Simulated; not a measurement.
The gradient vanishes at this geometry of SnHF (point group C∞v).

```xyz
3

Sn     0.0000     0.0000     0.0347
H      0.0000     0.0000     2.0406
F      0.0000     0.0000    -2.0754
```
Charge 0, spin multiplicity 1.

Question: Minimum or saddle, according to PBE/def2-TZVP with def2 ECPs, restricted as run?

Answer: Saddle of order 2, 933i, 933i cm⁻¹. Harmonic wavenumbers (cm⁻¹): 933i, 933i, 400, 1228. The lowest imaginary mode moves mainly H2. Stepping along it and relaxing lowers the energy by 51.1 kcal/mol: the bonds are kept, in a shape that is bent, 94° (that point against this one: H–Sn 1.81 against 2.01 Å; F–Sn 1.97 against 2.11 Å; sorted bond angles differing by up to 86°), and the point group is then Cs (minimum).
